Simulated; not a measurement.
`BN=CC` + `N=CB[SiH3]` → `BBC=N` + `C/C=N\[SiH3]`  (redistribution)

Program: an electronic-structure code. Geometries: PBE0-D4/def2-TZVP. ΔE: electronic, gas phase. CCSD(T)/CBS is the MP2 limit (def2-TZVPP, def2-QZVPP) plus CCSD(T) − MP2 in def2-TZVPP, frozen cores. Functionals use def2-TZVPP. HSE06 is defined as in plane-wave codes. One conformer a species, not always the lowest.

Question: Is it downhill or uphill in electronic energy at CCSD(T)/CBS, and by how much? (Best estimate.)

Answer: Computed: Uphill: ΔE = +76.0 kJ/mol.

Question: What do these levels give: r2SCANh, HSE06, RPA@PBE/def2-TZVPP, SCS-MP2/def2-TZVPP, HF/def2-QZVPP, HF/CBS(def2)? (An estimate is asked.)

Answer: the program gave: r2SCANh 78.9, HSE06 85.6, RPA@PBE/def2-TZVPP 79.4, SCS-MP2/def2-TZVPP 74.1, HF/def2-QZVPP 57.4, HF/CBS(def2) 57.3 kJ/mol.

Largest T1 diagnostic among the species: 0.015.

In def2-TZVPP, CCSD(T) changes the Hartree–Fock value by +20.5 kJ/mol (the triples alone add +3.1 kJ/mol) and MP2 changes it by +17.9 kJ/mol. Leaving LDA and LC-ωPBE aside and taking each functional with its dispersion term where it has one, the values, not all of them listed here, spread over 16.8 kJ/mol, from B97M-V to PBE-D4. LDA lies +9.0 kJ/mol from PBE without D4.

Wall-clock times of runs on species here (9 to 11 atoms): LC-wPBE/def2-TZVPP single point (4 runs), 2.1 to 5.5 s each; PBE0-D4/def2-TZVP vibrational analysis (4 runs), 1.7 to 4 min each. They ran on 2 threads of various Arm Neoverse and Intel Xeon processors. The hosts were shared, so the times are rough. The program was a development build.
